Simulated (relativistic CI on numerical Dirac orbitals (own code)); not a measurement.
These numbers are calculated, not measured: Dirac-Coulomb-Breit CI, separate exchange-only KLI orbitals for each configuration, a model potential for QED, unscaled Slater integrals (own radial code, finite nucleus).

The strongest absorption lines from the ground level of an ion, among the configurations computed and to levels below about 27800 eV (vacuum wavelength in Å, gf): 0.4481 (0.37), 0.5485 (0.46), 0.5650 (0.59), 0.5654 (1.1), 0.5655 (1.8), 0.5980 (0.58), 0.7269 (2.2), 2.1149 (0.91).

Which ion is it?
A. Rf XCVIII
B. Th LXXXIV
C. Bk XCIII
D. Bk XCI

D. Bk XCI has 7 electrons and the ground level 2s2 2p3 2P°_3/2; the strongest line goes to 2s2 2p2 3d 2D_5/2. The pattern of lines fixes the number of electrons, and along that sequence the line energies rise steadily with the charge (about as its square where n changes within one kind of shell, about linearly where n is kept but much faster in heavy ions where fine structure, which grows about as Z⁴, sets the gap, and irregularly where shells cross), which fixes Z. Configurations outside the model, such as inner-shell arrays, can give stronger lines. At this charge energies of transitions that change n are usually good to better than 1 %, and those within a shell (Δn = 0) to a few per cent.

LS names give the leading component of a level, which can be under half, so a name can repeat, a term be missing and a line seem to break the LS rules.

Timing: the run behind this took 0.47 s of wall time on one thread (processor not recorded).
